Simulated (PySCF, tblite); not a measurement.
Isomers of C6H9NO2Si, one GFN2-xTB conformer each. Single-point energies are computed at PBE0/pcSseg-1 (PySCF, gas phase, no added dispersion term), electronic only.

Problem. Rank them by PBE0/pcSseg-1 energy, lowest first (kcal/mol).
A. `[CH3:1][C:2](=[O:3])[O:4][SiH2:5][n:6]1[cH:7][cH:8][cH:9][cH:10]1` with C1–C2–O4–Si5 180°, C2–O4–Si5–N6 179°, O4–Si5–N6–C7 1°
B. `[CH3:1]/[N:2]=[CH:3]/[C@@H:4]([SiH3:5])[C:6](=[C:7]=[O:8])[CH:9]=[O:10]` with N2–C3–C4–Si5 99°, C3–C4–C6–C7 75°, C4–C6–C9–O10 -5°
C. `[CH3:1][C:2](=[O:3])[O:4][Si@H:5]1[CH2:6][C@@H:7]([C:8]#[N:9])[CH2:10]1` with C1–C2–O4–Si5 -179°, C2–O4–Si5–C6 -172°, O4–Si5–C6–C7 128°, Si5–C6–C7–C8 -135°, C6–C7–C10–Si5 15°, O4–Si5–C10–C7 -118°
D. `[CH3:1]/[N:2]=[CH:3]\[C@@H:4]1[CH2:5][C:6](=[O:7])[SiH2:8][C:9]1=[O:10]` with N2–C3–C4–C5 -152°, C3–C4–C5–C6 -150°, C4–C5–C6–O7 -145°, C5–C6–Si8–C9 -25°, C6–Si8–C9–O10 -167°

Solution. A (0.0), C (22.7), D (81.6), B (85.2).

As drawn, the lowest has an aromatic ring, a C(=O)–O unit and an Si–O bond, which the highest lacks; the highest has cumulated double bonds, a C=N bond and an Si–C bond, which the lowest lacks. GFN2-xTB itself gives, in the same order: 0.0, 56.2, 102.4, 97.9. Both levels put the same isomer lowest; measured from each level's own lowest isomer, the values differ by up to 33.5 kcal/mol (CC(=O)O[Si@H]1C[C@@H](C#N)C1: 56.2 against 22.7).

Problem. Which frontier levels, dipoles and rotational constants go with these structures?

Solution. 
| SMILES | HOMO (eV, PBE0/pcSseg-1) | LUMO (eV) | dipole (D) | A, B, C (MHz) |
| --- | --- | --- | --- | --- |
| CC(=O)O[SiH2]n1cccc1 | -6.30 | -0.19 | 1.40 | 3439, 589.7, 508.0 |
| CC(=O)O[Si@H]1C[C@@H](C#N)C1 | -8.55 | -0.41 | 3.83 | 2779, 547.3, 528.8 |
| C/N=C\[C@@H]1CC(=O)[SiH2]C1=O | -6.67 | -2.26 | 0.42 | 2185, 732.1, 596.2 |
| C/N=C/[C@@H]([SiH3])C(=C=O)C=O | -7.28 | -2.06 | 2.79 | 1203, 945.6, 595.2 |

Problem. What happens when harmonic zero-point energies from GFN2-xTB frequencies are added?

Solution. 
```
                        SMILES  ZPE (kcal/mol)  electronic (kcal/mol)  with ZPE (kcal/mol)
          CC(=O)O[SiH2]n1cccc1            86.7                    0.0                  0.0
  CC(=O)O[Si@H]1C[C@@H](C#N)C1            87.4                   22.7                 23.4
 C/N=C\[C@@H]1CC(=O)[SiH2]C1=O            85.2                   81.6                 80.1
C/N=C/[C@@H]([SiH3])C(=C=O)C=O            83.3                   85.2                 81.7
```

The zero-point energies span 4.1 kcal/mol. The order is unchanged.

Wall time of the runs with 19 atoms in the input: PBE0/pcSseg-1 NMR shielding in PySCF (4 runs), 75 s to 3.6 min each. They ran on one thread of various Arm Neoverse and Intel Xeon processors. The hosts were shared with other jobs.
